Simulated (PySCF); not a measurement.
From one molecule to another.

First species: 1-propylimidazole, C6H10N2.
Cartesian coordinates in Å at the GFN2-xTB level; atoms count from 1:
```
atom  x, y, z in Å
C1     1.9723    0.3114    0.8057
C2     1.5227   -0.7084   -0.2326
C3     0.4288   -0.1497   -1.1506
N4    -0.7917    0.1120   -0.4385
C5    -1.7270   -0.8122   -0.0658
C6    -2.6846   -0.1255    0.6227
N7    -2.3564    1.1910    0.6847
C8    -1.2242    1.2989    0.0471
H9     1.1387    0.6073    1.4387
H10    2.3712    1.2003    0.3215
H11    2.7490   -0.1104    1.4383
H12    2.3709   -1.0054   -0.8518
H13    1.1444   -1.6006    0.2705
H14    0.2192   -0.8659   -1.9517
H15    0.7686    0.7874   -1.6006
H16   -1.6381   -1.8476   -0.3243
H17   -3.5859   -0.4915    1.0717
H18   -0.6867    2.2153   -0.0968
```

Second species: C₅H₈F₂O.
InChI=1S/C5H8F2O/c6-5(7)8-4-2-1-3-4/h4-5H,1-3H2

Levels: PBE0/def2-SVPD for dipole moment, HOMO energy, LUMO energy, HOMO–LUMO gap, static isotropic polarisability and electronic spatial extent ⟨r²⟩ about the centre of nuclear charge; TDDFT PBE0/def2-SVPD for lowest singlet excitation; TDA PBE0/def2-SVPD for lowest triplet excitation (Tamm–Dancoff); GFN2-xTB for rotational constant A and rotational constant C. Geometries: GFN2-xTB. Each structure is a single optimised conformer of the isolated species, non-relativistic unless stated. Electronic properties by PySCF.

Dipoles, sizes and rotational constants follow the conformer. The torsions of the flexible species, by atom-mapped SMILES:
- `[CH3:1][CH2:2][CH2:3][n:4]1[cH:5][cH:6][n:7][cH:8]1`: C1–C2–C3–N4 -66°, C2–C3–N4–C5 -79°
- `[F:1][CH:2]([F:3])[O:4][CH:5]1[CH2:6][CH2:7][CH2:8]1`: F1–C2–O4–C5 -166°, C2–O4–C5–C6 177°

Values for the first species:

* Dipole moment: 4.21 D
* HOMO energy: -6.59 eV
* LUMO energy: 0.40 eV
* HOMO–LUMO gap: 6.99 eV
* Lowest singlet excitation: 6.12 eV
* Lowest triplet excitation (Tamm–Dancoff): 4.54 eV
* Static isotropic polarisability: 81.5 au
* Electronic spatial extent ⟨r²⟩ about the centre of nuclear charge: 1010 bohr²
* Rotational constant A: 4.501 GHz
* Rotational constant C: 1.292 GHz

(1) Estimate the same properties for the second species, and the change in each.

## Answers

(1) 
```
                                                         property       first      second  second less first
                                                    dipole moment      4.21 D      3.17 D            -1.04 D
                                                      HOMO energy    -6.59 eV    -8.50 eV           -1.91 eV
                                                      LUMO energy     0.40 eV     0.60 eV           +0.20 eV
                                                    HOMO–LUMO gap     6.99 eV     9.10 eV           +2.11 eV
                                        lowest singlet excitation     6.12 eV     7.88 eV           +1.76 eV
                         lowest triplet excitation (Tamm–Dancoff)     4.54 eV     7.64 eV           +3.10 eV
                                  static isotropic polarisability     81.5 au     64.0 au           -17.5 au
electronic spatial extent ⟨r²⟩ about the centre of nuclear charge  1010 bohr²  1117 bohr²         +107 bohr²
                                            rotational constant A   4.501 GHz   5.084 GHz         +0.583 GHz
                                            rotational constant C   1.292 GHz   1.002 GHz         -0.290 GHz
```

On the first: The principal polarisabilities are 65.5, 82.5 and 96.6 au; their mean is the isotropic value. The dipole equals about 14.1 × 10⁻³⁰ C·m (1 D = 3.33564 × 10⁻³⁰ C·m).

On the second: S1 lies 1.22 eV below the HOMO–LUMO gap; its leading configuration is HOMO→LUMO, weight 0.95. The 6 singlets span 7.88 to 8.84 eV, and their oscillator strengths add up to 0.08.

Run times: of two timed runs behind this (TDDFT PBE0/def2-SVPD; inputs of 16 to 18 atoms), the shorter took 72 s of wall time and the longer 1.7 min, on one thread of AMD EPYC or Arm Neoverse N1. The hosts were shared with other jobs, which can slow a run.
